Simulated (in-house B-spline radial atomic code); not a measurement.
Response and correlation of At LXXX (At79+)

Closed shell [He] 2s2 (2p1/2)2. Computed with an all-electron radial atomic-structure program (B-spline basis): Dirac-Hartree-Fock, relativistic RPA (time-dependent Dirac-Hartree-Fock) for the response and second-order many-body perturbation theory for correlation, no-pair Dirac-Coulomb Hamiltonian, finite nucleus.

The shells are closed in jj coupling only; the real ground state mixes other jj configurations.

Command:
```bash
python run_mb.py task.json out
```
Settings (nuclear radius in fm, box in bohr, cutoff in hartree; a minus after a letter marks j = l - 1/2):
```
basis_form          2
Z                   85
core_configuration  [He] 2s2 2p-2
rms_radius          5.53912
mass_number         210
speed_of_light      137.036
box_radius          1.351
lmax                7
intervals           54
virtual_cutoff      180625.0
```

Time taken, with all properties: 0.3 s on 1 thread of Arm Neoverse V2, with other jobs on the host.

| multipole (bohr³, bohr⁵, bohr⁷) | uncoupled | coupled RPA |
| --- | --- | --- |
| dipole | 3.029e-05 | 3.1568e-05 |
| quadrupole | 9.4641e-08 | ? |
| octupole | 4.4316e-10 | 4.48e-10 |

**Question.** What is the coupled quadrupole polarisability?

**Answer.** 9.9817e-08 atomic units, +5 % against the uncoupled value.

**Question.** Which subshells carry the dipole polarisability?

**Answer.** 2s1/2 86.6 %, 2p1/2 13.2 %, 1s1/2 0.2 %.

**Question.** What does the dipole shielding factor come to?

**Answer.** The dipole shielding factor is 0.071, against the exact N/Z = 6/85 = 0.071 of the non-relativistic theorem.

Dipole polarisability at imaginary frequency:

| u (Eh) | α(iu) (bohr³) |
| --- | --- |
| 0 | 3.157e-05 |
| 35.8 | 2.95e-05 |
| 107 | 2.035e-05 |
| 215 | 1.196e-05 |
| 358 | 7.682e-06 |
| 716 | 3.796e-06 |
| 1430 | 1.474e-06 |
| 3580 | 3.228e-07 |

**Question.** What dispersion coefficients follow for two such ions (the dispersion part alone)?

**Answer.** C6 = (3/π)∫α(iu)²du = 1.291e-07 hartree·bohr⁶ and C8 = 2.733e-09 hartree·bohr⁸.

Lowest J = 1 odd-parity excitations:

```json
{"energy (eV)": "3241", "oscillator strength": "0.35", "leading channel": "2s1/2 → p3/2", "weight": "1.0"}
{"energy (eV)": "14586", "oscillator strength": "0.0315", "leading channel": "2p1/2 → s1/2", "weight": "0.999"}
{"energy (eV)": "15058", "oscillator strength": "0.292", "leading channel": "2s1/2 → p1/2", "weight": "0.998"}
{"energy (eV)": "15642", "oscillator strength": "1.04", "leading channel": "2p1/2 → d3/2", "weight": "0.998"}
{"energy (eV)": "15896", "oscillator strength": "0.26", "leading channel": "2s1/2 → p3/2", "weight": "0.999"}
{"energy (eV)": "19601", "oscillator strength": "0.00737", "leading channel": "2p1/2 → s1/2", "weight": "1.0"}
{"energy (eV)": "19999", "oscillator strength": "0.113", "leading channel": "2s1/2 → p1/2", "weight": "0.959"}
{"energy (eV)": "20036", "oscillator strength": "0.177", "leading channel": "2p1/2 → d3/2", "weight": "0.959"}
```

Second-order correlation energy by the highest angular momentum of the excited pair (hartree): s -0.02775, p -0.1587, d -0.07636, f -0.01462, g -0.004279, h -0.001692, i -0.0008054, k -0.000432.

**Question.** What is the second-order correlation energy at the partial-wave limit?

**Answer.** The listed waves sum to -0.2846 hartree; extrapolating the increments as (l + 1/2)⁻⁴ gives -0.28548 hartree, -1.29 eV per electron.
